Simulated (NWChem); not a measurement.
|  | SMILES | formula | geometry optimised at |
|---|---|---|---|
| A | [Te]([SiH3])F | SiH3TeF | PBE0/def2-SVP |
| B | [Cd]([SiH3])[F] | CdSiH3F | PBE0/def2-SVP |
| C | [Be]([SiH3])[F] | BeSiH3F | PBE0/def2-SVP |
| D | C[O][PbH] | CH4OPb, singlet | PBE0/def2-SVP |

**Question.** Rank by lowest singlet excitation energy, lowest first, as NWChem gives it at PBE/def2-SVPD, TDA; def2 core potentials past Kr. Flexible species stand in one conformer each, which need not be the lowest.

**Answer.** A (2.30 eV), D (3.07 eV), B (5.86 eV), C (6.28 eV)
